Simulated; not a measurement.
Species: Ba V. Configuration: [Kr] 4d10 5s2 5p4. Calculated with a radial shooting solver on a logarithmic mesh with Libxc functionals: Dirac Kohn-Sham, PBE, spin-unpolarised, spherical densities, finite nucleus; open shells fill j = l - 1/2 first; Fermi nuclear charge, rms radius 4.8378 fm.

Normalised radial functions P(r) = r R(r) (large component), r in bohr:

r           4p1/2    4p3/2    4d3/2
0.003129   0.0189   0.0093   0.0001
0.00414    0.0281   0.0156   0.0003
0.005477   0.0422   0.0260   0.0006
0.00719    0.0628   0.0421   0.0012
0.009513   0.0943   0.0682   0.0026
0.01259    0.1402   0.1080   0.0053
0.01665    0.2044   0.1662   0.0110
0.02186    0.2856   0.2433   0.0218
0.02892    0.3837   0.3412   0.0432
0.03827    0.4781   0.4435   0.0827
0.05063    0.5300   0.5147   0.1511
0.06646    0.4825   0.4983   0.2555
0.08794    0.2729   0.3275   0.4039
0.1164    -0.1090  -0.0251   0.5704
0.154     -0.5496  -0.4699   0.6870
0.2021    -0.7890  -0.7604   0.6475
0.2674    -0.5705  -0.6275   0.3483
0.3538     0.1483   0.0256  -0.2075
0.4643     0.9652   0.8485  -0.8133
0.6144     1.3871   1.3448  -1.2074
0.8129     1.1724   1.2074  -1.1748
1.076      0.6428   0.7008  -0.8151
1.412      0.2348   0.2723  -0.4156
1.868      0.0503   0.0630  -0.1433
2.472      0.0057   0.0078  -0.0307
3.27       0.0003   0.0004  -0.0036
4.293      0.0000   0.0000  -0.0002
5.68       0.0000   0.0000  0.0000

4p1/2: eigenvalue -231.02 eV, 2 radial nodes at r = 0.108, 0.337 bohr, <r> = 0.696 bohr, 90 % of the charge inside 1.01 bohr. 4p3/2: eigenvalue -215.60 eV, 2 radial nodes at r = 0.114, 0.351 bohr, <r> = 0.723 bohr, 90 % of the charge inside 1.05 bohr. 4d3/2: eigenvalue -130.44 eV, 1 radial node at r = 0.322 bohr, <r> = 0.792 bohr, 90 % of the charge inside 1.19 bohr.

Run time: the calculation behind this took 0.16 s on one thread (processor not recorded).
